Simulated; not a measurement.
Values are calculated unless marked as measured or tabulated.
Task: Coherent X-ray form factor from a spherical all-electron density. Code: a radial shooting solver on a logarithmic mesh with Libxc functionals. Model: scalar-relativistic Kohn-Sham, PBE, spin-unpolarised, spherical densities, point nucleus.

sin(theta)/lambda (1/angstrom),f0 (electrons)
0.05,86.389
0.1,84.629
0.15,81.922
0.2,78.548
0.25,74.806
0.3,70.956
0.4,63.634
0.5,57.296
0.6,51.941
0.8,43.385
1,36.860
1.25,30.593
1.5,25.615
2,18.531

The species is in the configuration that NIST lists as its ground one. Which atom or ion scatters so?

Result: The americium ion Am8+, [Hg] 5f3 6p4. Extrapolating in s^2 from the first two rows gives f0(0) = 87.0, near the electron count 87; among species with that count, the fall with angle is slower the higher Z, and the table is that of Z = 95.

Time and hardware: the run behind this needed 0.27 s of wall time on one thread (processor not recorded).
